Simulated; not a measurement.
Steps of a relaxation of C2H5AlFN (`C[C]1(F)[NH][AlH]1`) with RKS PBE-D4/def2-SVP.

```sh
$ dft run in.yaml --threads 4 --pin off --events-out ev --progress --plain --max-ram 10444MiB
```

```yaml
crystal:
  periodic: [false, false, false]
  atoms:
    - {symbol: C, position_ang: [-1.227900, 0.226800, 0.242200]}
    - {symbol: C, position_ang: [0.153600, 0.379900, -0.270400]}
    - {symbol: F, position_ang: [0.445600, 1.568700, -0.925600]}
    - {symbol: N, position_ang: [0.657100, -0.794400, -1.027800]}
    - {symbol: Al, position_ang: [1.553400, -0.553100, 0.625300]}
    - {symbol: H, position_ang: [-1.977100, 0.492200, -0.607300]}
    - {symbol: H, position_ang: [-1.460900, -0.739900, 0.637900]}
    - {symbol: H, position_ang: [-1.406700, 1.037400, 1.025500]}
    - {symbol: H, position_ang: [1.256000, -0.502000, -1.732600]}
    - {symbol: H, position_ang: [2.090100, -1.166800, 2.035600]}
basis:
  gaussian: {orbitals: def2-SVP}
hamiltonian: {xc: pbe, dispersion: d4}
relax: {f_tol: 0.03, max_steps: 200}
```

Positions (Å) and forces (eV/Å) along the path, 12 of 12 steps:

```xyz
10
step=1 energy=-12939.3894 eV
C    -1.228    0.227    0.242   -1.611    3.325   -1.255
C     0.154    0.380   -0.270    1.003   -0.107    0.508
F     0.446    1.569   -0.926   -0.587    0.348   -0.091
N     0.657   -0.794   -1.028   -0.781   -1.306    2.911
Al    1.553   -0.553    0.625   -0.341   -0.705    0.589
H    -1.977    0.492   -0.607    0.553   -0.555    0.796
H    -1.461   -0.740    0.638   -0.094   -1.116    0.409
H    -1.407    1.037    1.026    0.057   -0.815   -0.478
H     1.256   -0.502   -1.733    1.511    0.861   -2.737
H     2.090   -1.167    2.036    0.290    0.071   -0.653
10
step=2 energy=-12939.8785 eV
C    -1.270    0.286    0.201   -0.741    1.132   -0.425
C     0.168    0.391   -0.211   -0.150    0.037   -0.090
F     0.418    1.569   -0.914   -0.049    0.090    0.113
N     0.677   -0.811   -0.945    0.829   -0.050    1.088
Al    1.549   -0.581    0.702   -0.346   -0.429    0.108
H    -1.986    0.481   -0.658    0.423   -0.181    0.311
H    -1.493   -0.705    0.611   -0.031   -0.326    0.150
H    -1.481    1.056    0.985   -0.040   -0.256   -0.203
H     1.233   -0.509   -1.748   -0.129   -0.052   -0.682
H     2.268   -1.228    1.981    0.234    0.033   -0.371
10
step=3 energy=-12940.1280 eV
C    -1.317    0.327    0.168    0.192   -0.316    0.003
C     0.158    0.391   -0.171   -0.435   -0.193    0.013
F     0.429    1.576   -0.858    0.171   -0.126    0.114
N     0.733   -0.825   -0.860    0.978    1.102   -0.277
Al    1.529   -0.599    0.780   -0.116   -0.259    0.076
H    -1.964    0.474   -0.720   -0.058    0.063   -0.181
H    -1.537   -0.676    0.594   -0.044    0.151   -0.061
H    -1.564    1.080    0.939   -0.080    0.141   -0.015
H     1.168   -0.535   -1.778   -0.727   -0.618    0.581
H     2.448   -1.263    1.907    0.118    0.055   -0.254
10
step=4 energy=-12940.3143 eV
C    -1.352    0.339    0.134    0.330   -0.322    0.148
C     0.149    0.393   -0.107   -0.345   -0.562   -0.368
F     0.464    1.576   -0.778    0.121    0.001    0.198
N     0.779   -0.800   -0.779    0.658    1.261   -0.910
Al    1.530   -0.610    0.849    0.123   -0.267    0.177
H    -1.945    0.477   -0.795    0.036    0.072   -0.111
H    -1.600   -0.656    0.566   -0.036    0.174   -0.095
H    -1.636    1.103    0.881   -0.109    0.131   -0.050
H     1.073   -0.592   -1.786   -0.725   -0.624    1.202
H     2.621   -1.281    1.817   -0.053    0.137   -0.193
10
step=5 energy=-12940.4703 eV
C    -1.374    0.345    0.106    0.243   -0.258   -0.034
C     0.138    0.371   -0.056   -0.003   -0.501    0.001
F     0.504    1.597   -0.630    0.012   -0.043    0.050
N     0.823   -0.771   -0.716    0.019    1.083   -1.742
Al    1.545   -0.638    0.901    0.281   -0.161    0.314
H    -1.889    0.488   -0.874    0.055    0.024    0.045
H    -1.675   -0.639    0.525   -0.025    0.128   -0.092
H    -1.716    1.132    0.810    0.055    0.026   -0.104
H     0.935   -0.686   -1.788   -0.396   -0.436    1.722
H     2.792   -1.250    1.727   -0.240    0.140   -0.160
10
step=6 energy=-12940.5384 eV
C    -1.361    0.319    0.075   -0.155    0.029    0.327
C     0.144    0.337    0.035   -0.220    0.815   -0.898
F     0.494    1.647   -0.437   -0.048    0.148    0.298
N     0.837   -0.628   -0.748    1.177   -1.189    0.883
Al    1.587   -0.672    0.900   -0.292    0.065   -0.776
H    -1.801    0.401   -0.944    0.114   -0.050   -0.038
H    -1.721   -0.604    0.561   -0.132   -0.104   -0.038
H    -1.724    1.186    0.659   -0.067    0.004    0.060
H     0.780   -0.798   -1.763   -0.404    0.353    0.119
H     2.848   -1.240    1.665    0.027   -0.072    0.064
10
step=7 energy=-12940.6300 eV
C    -1.354    0.319    0.082    0.046   -0.036   -0.036
C     0.150    0.378   -0.025    0.032   -0.088    0.507
F     0.475    1.664   -0.488    0.045    0.258   -0.193
N     0.869   -0.659   -0.716    0.164   -0.113   -0.194
Al    1.607   -0.608    0.886   -0.077    0.009    0.146
H    -1.799    0.442   -0.932   -0.078    0.022    0.011
H    -1.701   -0.642    0.509    0.042    0.021   -0.037
H    -1.713    1.146    0.725   -0.073   -0.015   -0.042
H     0.747   -0.811   -1.721   -0.139   -0.046   -0.185
H     2.802   -1.280    1.683    0.039   -0.012    0.023
10
step=8 energy=-12940.6390 eV
C    -1.346    0.316    0.086    0.051    0.033   -0.071
C     0.160    0.389   -0.007    0.365   -0.139   -0.186
F     0.490    1.676   -0.497   -0.114    0.027    0.054
N     0.889   -0.648   -0.738   -0.162    0.213    0.507
Al    1.604   -0.610    0.888   -0.080   -0.041   -0.202
H    -1.795    0.420   -0.929   -0.007   -0.015   -0.004
H    -1.673   -0.646    0.524   -0.014    0.000   -0.013
H    -1.735    1.147    0.708   -0.003   -0.037    0.013
H     0.704   -0.801   -1.733   -0.052   -0.046   -0.128
H     2.785   -1.293    1.700    0.016    0.005    0.030
10
step=9 energy=-12940.6467 eV
C    -1.333    0.317    0.076   -0.054    0.024    0.092
C     0.173    0.402    0.002   -0.009   -0.012   -0.079
F     0.481    1.696   -0.486    0.028   -0.048    0.012
N     0.876   -0.641   -0.722    0.014    0.046   -0.042
Al    1.618   -0.609    0.885   -0.032    0.014   -0.045
H    -1.774    0.430   -0.942    0.042    0.007   -0.009
H    -1.662   -0.654    0.491    0.001   -0.005    0.004
H    -1.743    1.131    0.707   -0.005   -0.022   -0.008
H     0.649   -0.827   -1.708    0.024   -0.005    0.067
H     2.798   -1.295    1.700   -0.008    0.001    0.008
10
step=10 energy=-12940.6476 eV
C    -1.334    0.317    0.081   -0.017    0.006   -0.017
C     0.172    0.400   -0.005    0.027    0.030    0.043
F     0.483    1.695   -0.489   -0.010   -0.020   -0.004
N     0.879   -0.638   -0.727   -0.007   -0.018   -0.058
Al    1.615   -0.608    0.881   -0.010    0.012   -0.003
H    -1.770    0.433   -0.939   -0.011    0.002    0.003
H    -1.661   -0.656    0.493    0.005   -0.004   -0.003
H    -1.744    1.129    0.715    0.015   -0.009   -0.003
H     0.654   -0.831   -1.712    0.009    0.005    0.039
H     2.789   -1.292    1.704    0.000   -0.004    0.002
10
step=11 energy=-12940.6476 eV
C    -1.333    0.317    0.081   -0.003    0.006    0.004
C     0.173    0.401   -0.007    0.024    0.046    0.011
F     0.479    1.694   -0.500   -0.003   -0.031    0.017
N     0.881   -0.639   -0.726   -0.005   -0.022   -0.034
Al    1.616   -0.603    0.883   -0.016    0.013   -0.015
H    -1.771    0.450   -0.934   -0.024   -0.006   -0.026
H    -1.661   -0.661    0.482    0.004   -0.016   -0.002
H    -1.740    1.119    0.727    0.006    0.010    0.008
H     0.655   -0.839   -1.709    0.003    0.006    0.025
H     2.785   -1.291    1.707    0.014   -0.007    0.013
10
step=12 energy=-12940.6478 eV
C    -1.333    0.317    0.080   -0.005    0.000   -0.001
C     0.173    0.402   -0.006    0.015    0.008   -0.001
F     0.481    1.694   -0.497   -0.003   -0.003    0.004
N     0.880   -0.639   -0.727   -0.006   -0.003   -0.006
Al    1.616   -0.603    0.882   -0.004    0.000   -0.006
H    -1.773    0.445   -0.936   -0.003   -0.001   -0.001
H    -1.658   -0.660    0.483    0.000   -0.001    0.000
H    -1.740    1.121    0.725    0.001    0.000    0.001
H     0.652   -0.837   -1.709    0.004   -0.001    0.007
H     2.785   -1.292    1.708    0.000    0.001    0.002
```

Hardware: 4 threads of an Arm Neoverse V2 on a shared host. Wall time 12 s, peak host memory 0.16 GiB.
